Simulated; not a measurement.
cis-HfMe2(amdMe)2 (C₁₀H₂₄HfN₄) was relaxed with PBE-D4 (def2-SVP) in these states: charge +1 doublet, charge -1 doublet, neutral singlet. The geometries follow in no particular order.

In the def2 sets Hf takes a core potential; there is no spin–orbit coupling.

A:

```csv
atom,x (Å),y (Å),z (Å)
Hf1,0.552,0.336,0.057
C2,1.287,1.670,1.812
H3,0.902,1.293,2.780
H4,1.011,2.731,1.657
H5,2.388,1.537,1.748
C6,1.974,1.091,-1.488
H7,3.009,1.068,-1.080
H8,1.752,2.131,-1.813
H9,1.943,0.435,-2.387
N10,-1.364,1.382,0.625
C11,-1.987,2.044,1.746
C12,-1.783,1.565,-0.645
C13,-2.902,2.486,-1.027
N14,-1.034,0.840,-1.489
C15,-1.219,0.812,-2.919
H16,-1.831,3.148,1.723
H17,-1.559,1.664,2.692
H18,-3.085,1.870,1.769
H19,-2.664,3.523,-0.708
H20,-3.833,2.197,-0.497
H21,-3.097,2.489,-2.113
H22,-0.611,-0.004,-3.355
H23,-0.879,1.761,-3.396
H24,-2.279,0.650,-3.211
N25,1.778,-1.294,0.981
C26,3.001,-1.532,1.712
C27,0.962,-2.292,0.585
C28,1.225,-3.739,0.866
N29,-0.094,-1.796,-0.084
C30,-1.152,-2.584,-0.666
H31,2.824,-2.104,2.650
H32,3.466,-0.567,1.987
H33,3.742,-2.104,1.110
H34,1.267,-3.907,1.963
H35,2.215,-4.034,0.463
H36,0.452,-4.401,0.439
H37,-1.702,-1.964,-1.401
H38,-1.892,-2.910,0.100
H39,-0.781,-3.493,-1.187
```

B:

```
atom   x (Å)   y (Å)   z (Å)
 Hf1  -0.399  -0.478   0.371
  C2  -1.133  -0.333   2.513
  H3  -1.275   0.714   2.868
  H4  -0.457  -0.828   3.248
  H5  -2.126  -0.833   2.610
  C6  -0.733  -2.682   0.096
  H7  -1.753  -2.969   0.442
  H8  -0.008  -3.307   0.667
  H9  -0.650  -2.989  -0.972
 N10   1.456   0.483   1.220
 C11   1.860   1.189   2.410
 C12   2.305  -0.301   0.529
 C13   3.755  -0.463   0.914
 N14   1.700  -0.939  -0.474
 C15   2.345  -1.931  -1.296
 H16   2.232   0.519   3.222
 H17   0.994   1.742   2.821
 H18   2.663   1.936   2.209
 H19   3.831  -0.977   1.895
 H20   4.237   0.528   1.036
 H21   4.325  -1.048   0.171
 H22   1.665  -2.222  -2.121
 H23   2.600  -2.869  -0.744
 H24   3.285  -1.558  -1.766
 N25  -2.373   0.383  -0.270
 C26  -3.752   0.465   0.139
 C27  -1.870   1.094  -1.295
 C28  -2.714   2.001  -2.153
 N29  -0.555   0.904  -1.434
 C30   0.269   1.529  -2.433
 H31  -4.066   1.499   0.415
 H32  -3.908  -0.171   1.032
 H33  -4.459   0.107  -0.648
 H34  -3.108   2.840  -1.542
 H35  -3.594   1.453  -2.546
 H36  -2.144   2.423  -3.000
 H37   1.295   1.122  -2.347
 H38   0.340   2.637  -2.314
 H39  -0.079   1.330  -3.475
```

C:

```xyz
39

Hf   -0.607   -0.832   -0.189
C    -1.869   -0.985   -2.132
H    -1.562   -0.258   -2.921
H    -2.958   -0.808   -1.950
H    -1.800   -1.999   -2.602
C    -1.607   -2.613    0.882
H    -1.466   -3.574    0.332
H    -2.711   -2.453    0.962
H    -1.237   -2.784    1.920
N    -0.633    1.454   -0.288
C    -0.472    2.508   -1.245
C    -1.190    1.645    0.925
C    -1.565    2.979    1.510
N    -1.438    0.448    1.520
C    -1.876    0.349    2.879
H    -1.430    3.023   -1.522
H    -0.049    2.091   -2.183
H     0.232    3.315   -0.911
H    -2.660    3.197    1.405
H    -1.022    3.808    1.013
H    -1.345    3.027    2.599
H    -2.093   -0.712    3.118
H    -2.810    0.928    3.101
H    -1.113    0.696    3.630
N     1.147   -1.408   -1.454
C     1.498   -1.844   -2.771
C     2.094   -1.018   -0.544
C     3.485   -0.595   -0.912
N     1.483   -0.716    0.634
C     2.163   -0.036    1.694
H     2.043   -1.073   -3.377
H     0.575   -2.094   -3.334
H     2.146   -2.762   -2.784
H     3.511    0.459   -1.314
H     3.917   -1.241   -1.704
H     4.167   -0.617   -0.039
H     1.471    0.094    2.552
H     2.520    0.991    1.417
H     3.061   -0.588    2.081
```

Problem. Judge from the bond lengths which geometry belongs to which state (an estimate).

Solution. A is the charge +1 doublet (Hf1–C6 2.231 Å, Hf1–C12 2.730 Å, Hf1–C2 2.324 Å); B is the neutral singlet (Hf1–C6 2.245 Å, Hf1–C12 2.714 Å, Hf1–C2 2.269 Å); C is the charge -1 doublet (Hf1–C6 2.306 Å, Hf1–C12 2.778 Å, Hf1–C2 2.322 Å).

At PBE-D4/def2-SVP the highest occupied level of the relaxed charge -1 doublet lies above zero (up to 2.31 eV). By energy differences, losing it releases 0.68 eV (each at its own geometry, to the charge 0 singlet, at PBE0-D4/def2-TZVP). The name describes the singlet; other states may take another shape.

Timing: 3 timed runs behind this (PBE-D4/def2-SVP relaxation; inputs of 39 atoms) needed 68 s to 4 min of wall time each, on one NVIDIA H100 GPU, with 2 threads of AMD EPYC 7R13. Launch command: `dft run in.yaml --threads 2 --pin off --events-out ev --progress --plain --max-ram 20480MiB --backend cuda --devices 0, --max-vram 18GiB`. The hosts and some GPUs were shared, so the times are rough. The program was a development build.
